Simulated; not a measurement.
Calculation: frozen-core CCSD(T)/cc-pVQZ // B3LYP-D3(BJ)/def2-TZVP.

Input:
```yaml
crystal:
  periodic: [false, false, false]
  atoms:
    - { symbol: Al, position_ang: [-0.37314, 0.027307, -0.423005] }
    - { symbol: S, position_ang: [1.993541, -0.145896, 0.074927] }
    - { symbol: H, position_ang: [-0.953363, -1.416197, -0.347756] }
    - { symbol: H, position_ang: [-0.667044, 1.534784, -0.682163] }
basis:
  gaussian: { orbitals: cc-pVQZ }
correlation:
  method: ccsd_t
total_charge: 1
magnetization:
  spin_polarized: true
  initial_magnetization: 2
```

Output:

```
WARN dft: RAYON_NUM_THREADS=2 ignored (pool sized by the plan → 2); use --threads N
Functional definition: HF
1055 factors; integrals over basis functions are off by at most 9.2e-4 eV
mean field evaluation 1: about -17422.4793 eV, gradient 1.1e1 eV
mean field evaluation 2: about -17422.4809 eV, gradient 1.1e1 eV
mean field evaluation 4: about -17424.5672 eV, gradient 2.5e0 eV
mean field evaluation 8: about -17424.7347 eV, gradient 1.7e-1 eV
mean field evaluation 16: about -17424.7144 eV, gradient 7.9e-1 eV
mean field evaluation 32: about -17422.7926 eV, gradient 6.0e0 eV
mean field evaluation 64: about -17423.3234 eV, gradient 8.6e-4 eV
mean field evaluation 96: about -17421.1882 eV, gradient 2.6e-4 eV
mean field evaluation 128: about -17423.5800 eV, gradient 8.8e-3 eV
mean field evaluation 160: about -17421.1882 eV, gradient 1.3e-3 eV
mean field evaluation 192: about -17423.3234 eV, gradient 8.6e-3 eV
mean field -17424.73570222 eV, -640.3472261464 hartree, gradient 3.9e-6 eV, S^2 2.016297; 8 other end points of the search recorded, 0 dependent functions left out
determinant -17424.73570222 eV, -640.3472261464 hartree, with singles and doubles -17431.31864405 eV, -640.5891447966 hartree
determinant -17423.57997628 eV, -640.3047540015 hartree, with singles and doubles -17430.28904765 eV, -640.5513078268 hartree
determinant -17423.32337083 eV, -640.2953239252 hartree, with singles and doubles -17430.02360483 eV, -640.5415529831 hartree
10 core orbitals not correlated
reference -17424.73570222 eV, -640.3472261464 hartree; 6, 4 occupied and 162, 164 virtual orbitals, 1055 factors
second order -5.39249034 eV of doubles, -0.00000000 eV of singles
cycle   1  -6.36523874 eV  change   -5.5e-1 eV  update   2.3e-2
cycle   2  -6.38059095 eV  change   -1.5e-2 eV  update   5.7e-3
cycle   3  -6.38332746 eV  change   -2.7e-3 eV  update   2.5e-3
cycle   4  -6.38471035 eV  change   -1.4e-3 eV  update   1.3e-3
cycle   5  -6.38527278 eV  change   -5.6e-4 eV  update   6.9e-4
cycle   6  -6.38532522 eV  change   -5.2e-5 eV  update   3.4e-4
cycle   7  -6.38533298 eV  change   -7.8e-6 eV  update   9.5e-5
cycle   8  -6.38533602 eV  change   -3.0e-6 eV  update   3.4e-5
cycle   9  -6.38532507 eV  change    1.1e-5 eV  update   1.0e-5
perturbative correction -0.21202239 eV, -0.0077916793 hartree
Total energy: -17431.33304968 eV, -640.5896741939 hartree
```
